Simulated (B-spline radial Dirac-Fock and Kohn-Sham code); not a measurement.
## At⁶⁺: non-radiative channels of the M5 vacancy

System: At⁶⁺, [Xe] 4f14 5d10 6s1.

The computed values come from a radial B-spline solver: independent-particle radiative and Coulomb Auger rates from relativistic LDA hole-state orbitals, with Dirac-Fock energies. Kinetic energies are configuration averages from the vacuum level; the two-hole energies are estimated from single-hole states.

```
transition  kinetic energy (eV)  width (meV)  share (%)
   M5-N1N5               1114.3          102        3.5
   M5-N2N5               1253.1          104        3.6
   M5-N3N5               1404.4          155        5.4
   M5-N1N7               1417.6         48.6        1.7
   M5-N2N7               1557.1         27.2        0.9
   M5-N4N5               1628.1          220        7.6
   M5-N5N5               1656.4          244        8.5
   M5-N4N7               1932.5          124        4.3
   M5-N5N6               1954.1          194        6.7
   M5-N5N7               1962.6          312       10.8
   M5-N5O3               2057.3         31.6        1.1
   M5-N5O4               2137.1         33.4        1.2
   M5-N5O5               2141.8         63.8        2.2
   M5-N6N7               2258.1          516       17.9
   M5-N7N7               2265.2          354       12.3
   M5-N7O5               2446.1         37.9        1.3
```

The listed channels hold 89 % of the non-radiative rate. Summed by principal shells, of 2.88 eV in all: MNN 87.3 %, MNO 12.0 %, MOO 0.6 %.
